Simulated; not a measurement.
Harmonic frequencies (cm⁻¹) at PBE0-D4/def2-TZVP from the program: 54, 128, 155, 253, 304, 441, 502, 627, 659, 679, 746, 869, 910, 919, 945, 1008, 1138, 1259, 1464, 2058, 2252, 2270, 3140, 3220.

Each molecule was computed in one conformer, which needn't be the lowest.

Task: Which molecule is it?
A. `C#C[Si](C)(F)F`
B. `C=C=C(F)[SiH2]F`
C. `[AlH2][N]1C[SiH2]1`
D. `FC1CO[SiH2]1`

Result: B.

Wall times of runs on species here: PBE0-D4/def2-TZVP vibrational analysis (4 runs), 61 s to 2.6 min each. They ran on 2 to 4 threads of various Arm Neoverse and Intel Xeon processors. Shared hosts; development build.
